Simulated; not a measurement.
Results of a calculation; reference values are marked as such.
Neutral darmstadtium, configuration [Rn] 5f14 6d8 7s2 (a chosen configuration; the ground configuration is not known).

Code: a radial shooting solver on a logarithmic mesh with Libxc functionals. Model: Dirac Kohn-Sham, BLYP, spin-unpolarised, spherical densities, finite nucleus; open shells are shared between the two j in proportion to 2j + 1; Fermi nuclear charge, rms radius 6.05 fm (estimated from 0.836 A^(1/3) + 0.57 fm).

Energy parts (eV):
part                       energy
total                 -1226245.99
kinetic                1715215.94
electron-nucleus      -3363356.16
Hartree                 440377.46
exchange-correlation    -18483.23

Orbitals (lengths in bohr, moments of r in powers of bohr):
| orbital | occ. | eigenvalue (eV) | <r> | small-component weight |
|---|---|---|---|---|
| 1s1/2 | 2 | -182205.4 | 0.01017 | 1.96e-01 |
| 2s1/2 | 2 | -36683.65 | 0.04172 | 4.83e-02 |
| 2p1/2 | 2 | -35727.63 | 0.03253 | 4.89e-02 |
| 2p3/2 | 4 | -25941.23 | 0.04556 | 3.74e-02 |
| 3s1/2 | 2 | -9770.033 | 0.1103 | 1.69e-02 |
| 3p1/2 | 2 | -9300.347 | 0.1021 | 1.70e-02 |
| 3p3/2 | 4 | -6944.884 | 0.1253 | 1.36e-02 |
| 3d3/2 | 4 | -6203.139 | 0.1069 | 1.35e-02 |
| 3d5/2 | 6 | -5791.198 | 0.1133 | 1.28e-02 |
| 4s1/2 | 2 | -2754.251 | 0.2368 | 6.56e-03 |
| 4p1/2 | 2 | -2525.100 | 0.2324 | 6.49e-03 |
| 4p3/2 | 4 | -1859.323 | 0.2750 | 5.17e-03 |
| 4d3/2 | 4 | -1500.802 | 0.2666 | 4.94e-03 |
| 4d5/2 | 6 | -1391.146 | 0.2781 | 4.67e-03 |
| 4f5/2 | 6 | -919.9917 | 0.2577 | 4.31e-03 |
| 4f7/2 | 8 | -887.9882 | 0.2631 | 4.20e-03 |
| 5s1/2 | 2 | -695.6416 | 0.4706 | 2.45e-03 |
| 5p1/2 | 2 | -594.2775 | 0.4790 | 2.35e-03 |
| 5p3/2 | 4 | -406.6978 | 0.5640 | 1.81e-03 |
| 5d3/2 | 4 | -258.6320 | 0.5996 | 1.57e-03 |
| 5d5/2 | 6 | -231.7972 | 0.6257 | 1.46e-03 |
| 6s1/2 | 2 | -118.4656 | 0.9776 | 6.97e-04 |
| 6p1/2 | 2 | -83.2039 | 1.050 | 6.03e-04 |
| 5f5/2 | 6 | -59.2246 | 0.7447 | 1.02e-03 |
| 5f7/2 | 8 | -53.8638 | 0.7633 | 9.82e-04 |
| 6p3/2 | 4 | -46.5131 | 1.294 | 4.01e-04 |
| 7s1/2 | 2 | -8.4158 | 2.626 | 9.18e-05 |
| 6d3/2 | 3.2 | -8.1177 | 1.807 | 2.05e-04 |
| 6d5/2 | 4.8 | -5.6050 | 1.986 | 1.71e-04 |

The highest occupied level is 6d5/2 at -5.605 eV. The density falls to 0.001 e/bohr^3 at r = 4.49 bohr.

Time and hardware: the calculation behind this took 0.27 s of wall time on one thread (processor not recorded).
